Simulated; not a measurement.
Isolated molecules relaxed with PBE0-D4/def2-TZVP; ΔE leaves out vibrations. CCSD(T)/CBS is the MP2 limit (def2-TZVPP, def2-QZVPP) plus CCSD(T) − MP2 in def2-TZVPP, frozen cores. This one scheme is used for every species. Functionals use def2-TZVPP. B3LYP here is the variant with VWN-RPA as its local correlation; programs differ in this. def2 core potentials past Kr. For Te outer-core shells are correlated without core-valence functions, which leaves a few kJ/mol of doubt a bond. One conformer a species, not always the lowest.

`[SiH3]/C=C/[SiH3]` + `OB(O)[TeH]` → `OB(O)[Te][SiH3]` + `C=C[SiH3]`  (ligand exchange at the Si–C bond)

`[SiH3]/C=C/[SiH3]`:

Cartesian coordinates in Å:
```
Si 0.280 1.632 1.601
C -0.336 0.532 0.227
C 0.335 -0.533 -0.226
Si -0.280 -1.632 -1.601
H -0.685 1.648 2.733
H 1.593 1.119 2.074
H 0.437 3.032 1.120
H -1.296 0.771 -0.232
H 1.296 -0.772 0.232
H -0.430 -3.033 -1.124
H -1.596 -1.123 -2.070
H 0.683 -1.641 -2.735
```

`OB(O)[TeH]`:

Z-matrix (Å, degrees):
```
B
O 1 1.354
Te 1 2.206 2 120.4
O 1 1.352 2 116.8 3 -180.0
H 2 0.957 1 115.7 3 0.0
H 3 1.657 1 93.3 2 -179.8
H 4 0.957 1 114.6 2 180.0
```

`OB(O)[Te][SiH3]`:

```xyz
10

O    -0.908    1.419    0.004
B    -0.571    0.775    1.147
O    -0.879    1.313    2.350
Te    0.456   -1.163    1.265
Si    0.930   -1.336   -1.169
H    -0.689    0.942   -0.803
H    -1.352    2.148    2.263
H     0.732   -2.734   -1.622
H    -0.025   -0.464   -1.917
H     2.305   -0.899   -1.518
```

`C=C[SiH3]`:

Cartesian coordinates in Å:
```
C 0.138 -0.509 -1.452
C -0.039 0.464 -0.562
Si -0.082 0.168 1.273
H 0.268 -1.544 -1.147
H 0.161 -0.319 -2.521
H -0.163 1.481 -0.932
H 0.994 0.934 1.958
H 0.106 -1.284 1.533
H -1.382 0.608 1.850
```

(1) Is it downhill or uphill in electronic energy at CCSD(T)/CBS, and by how much? (Estimate.)

(2) What do these levels give: B97M-V, B3LYP-D4, BHLYP-D4, ωB97X-V, B2PLYP, r2SCAN, r2SCANh, LC-ωPBE, HF/def2-SVP, MP2/def2-TZVPP, CCSD/def2-TZVPP, MP2/CBS(def2)? (Estimate.)

Largest T1 diagnostic among the species: 0.012.

Results:

(1) The program gave: Downhill: ΔE = -69.1 kJ/mol.

(2) The program gave: B97M-V -62.4, B3LYP-D4 -65.7, BHLYP-D4 -69.1, ωB97X-V -66.0, B2PLYP -65.5, r2SCAN -67.0, r2SCANh -68.2, LC-ωPBE -66.0, HF/def2-SVP -65.8, MP2/def2-TZVPP -70.6, CCSD/def2-TZVPP -63.7, MP2/CBS(def2) -75.1 kJ/mol.

From BLYP to BHLYP (50 % exact exchange), in def2-TZVPP and without D4, ΔE moves by −3.9 kJ/mol. Leaving LDA and LC-ωPBE aside and taking each functional with its dispersion term where it has one, the values, not all of them listed here, spread over 9.0 kJ/mol, from HSE06-D4 to B97M-V.

Wall times of runs on species here (7 to 12 atoms): HSE06-D4/def2-TZVPP single point (2 runs), 2.2 to 2.8 s each on 2 threads; LC-wPBE/def2-TZVPP single point (2 runs), 2.5 to 3.4 s each on 2 to 4 threads; CCSD(T)/def2-SVP single point (4 runs), 1.4 to 8 s each on 2 to 4 threads; B97M-V/def2-TZVPP single point (4 runs), 4.8 to 9 s each on 2 to 4 threads; CCSD(T)/def2-TZVPP single point (4 runs), 9.5 s to 3.4 min each on 2 to 4 threads, plus one NVIDIA H100 GPU for one of the runs; CCSD(T)/def2-QZVPP single point, 1.9 min on one NVIDIA H100 GPU, with 2 threads. They ran on AMD EPYC 7B13 or AMD EPYC 7R13 (where recorded). Some hosts and some GPUs were shared with other jobs. The program was a development build.
